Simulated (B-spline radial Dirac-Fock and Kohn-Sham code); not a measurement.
## X-ray scattering factor of Ir⁺

System: Ir⁺, configuration [Xe] 4f14 5d6 6s1 6p1 (not the ground configuration).

These are calculated numbers from an atomic code on a B-spline grid; the model is configuration-average Dirac-Fock orbitals. f₀ is the Fourier transform of the spherical electron density, S the Waller-Hartree incoherent function, and s = sin θ/λ. The electron scattering factor follows from the Mott-Bethe formula f_e = 0.023934 Å⁻¹·(Z − f₀)/s².

```csv
s (Å⁻¹),f₀,S,f_e (Å)
0,76.000,0.000,–
0.05,74.929,1.301,19.830
0.1,72.209,4.001,11.467
0.15,68.723,6.767,8.804
0.2,65.030,9.349,7.162
0.25,61.361,11.795,5.989
0.3,57.821,14.143,5.100
0.35,54.469,16.404,4.402
0.4,51.336,18.581,3.839
0.45,48.434,20.671,3.376
0.5,45.756,22.666,2.991
0.6,40.999,26.307,2.393
0.7,36.895,29.447,1.959
0.8,33.297,32.167,1.634
0.9,30.118,34.599,1.385
1,27.318,36.835,1.189
1.1,24.880,38.923,1.031
1.2,22.788,40.885,0.901
1.4,19.541,44.495,0.702
1.6,17.286,47.748,0.558
1.8,15.677,50.651,0.453
2,14.417,53.180,0.374
2.5,11.757,57.980,0.250
3,9.370,61.249,0.180
3.5,7.479,63.664,0.136
4,6.194,65.561,0.106
5,4.858,68.356,0.069
6,4.108,70.278,0.048
```

f₀ starts at the number of electrons, 76, and has fallen to half at s ≈ 0.67 Å⁻¹. The sum of ⟨r²⟩ over the electrons is 60.96 bohr². For an ion f_e diverges as s goes to zero, because of the net charge.
